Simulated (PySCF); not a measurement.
Species: C5H8F3PS.
Atom-mapped SMILES: `[CH3:1][S:2][CH2:3][P:4]([CH3:5])[C:6]([F:7])=[C:8]([F:9])[F:10]` (hydrogens: H11, H12, H13 on C1; H14, H15 on C3; H16, H17, H18 on C5)

Geometry (PBE0-D3(BJ)/def2-SVP, Å), atoms numbered from 1 in this order:
```xyz
18
C5H8F3PS angstrom
C      2.8641   -0.8497   -0.0525
S      1.2201   -0.4755    0.5889
C      0.5191    0.3517   -0.8591
P     -1.2028    1.0117   -0.6368
C     -1.0044    2.0548    0.8714
C     -2.0079   -0.4352    0.1704
F     -2.6951   -0.2018    1.2965
C     -2.0239   -1.6747   -0.3215
F     -2.6224   -2.6981    0.2255
F     -1.3974   -2.0009   -1.4295
H      3.4073   -1.3728    0.7471
H      2.8086   -1.5110   -0.9306
H      3.4165    0.0659   -0.3133
H      1.1372    1.2192   -1.1496
H      0.4961   -0.3390   -1.7176
H     -0.4334    1.5571    1.6679
H     -0.4881    2.9793    0.5739
H     -2.0016    2.3237    1.2464
```

Computed with TDDFT B3LYP/def2-SVPD, vertical, gas phase, core orbitals frozen in the response in PySCF 2.14.0, density-fitted response routines.

Ground-to-excited transition dipoles (e·a0, same axes as the geometry; the sign carries no meaning), for the states with f of 0.002 or more among the lowest 7:

| state | E (hartree) | μx | μy | μz |
| --- | --- | --- | --- | --- |
| S1 | 0.1849 | 0.130 | 0.014 | 0.015 |
| S2 | 0.1928 | -0.243 | 0.050 | 0.133 |
| S3 | 0.1987 | -0.306 | -0.031 | 0.146 |
| S4 | 0.2039 | -0.447 | -0.535 | -0.049 |
| S5 | 0.2049 | -0.300 | -0.623 | 0.070 |
| S6 | 0.2128 | 0.058 | 0.023 | 0.117 |
| S7 | 0.2181 | 0.031 | -0.139 | 0.025 |

**Question.** What oscillator strength does each state have?

**Answer.** f = (2/3) ΔE |μ|² with ΔE in hartree (27.2114 eV).

```tsv
state	|μ|² (au)	|μ| (D)	f
S1	0.017	0.33	0.002
S2	0.079	0.72	0.010
S3	0.116	0.86	0.015
S4	0.489	1.78	0.066
S5	0.483	1.77	0.066
S6	0.018	0.34	0.003
S7	0.021	0.37	0.003
```

**Question.** What angle do the transition dipoles of S2 and S3 make?

**Answer.** |cos θ| = |μa·μb| / (|μa| |μb|) = 0.96, so θ ≈ 16° (taken between 0 and 90°, since the signs are arbitrary).

**Question.** How is the summed strength of these states shared among x, y and z?

**Answer.** (2/3) Σ ΔE μα² gives 0.062 for x, 0.095 for y and 0.008 for z, 0.165 in all.

All these states lie below the vertical ionisation energy of 8.17 eV (ΔSCF).

Time: 7.4 min wall; peak memory 1.1 GiB. Hardware: one thread, Arm Neoverse N1 (aarch64), shared host with 64 logical CPUs at a one-minute load of 60.

One conformer stands for the species.
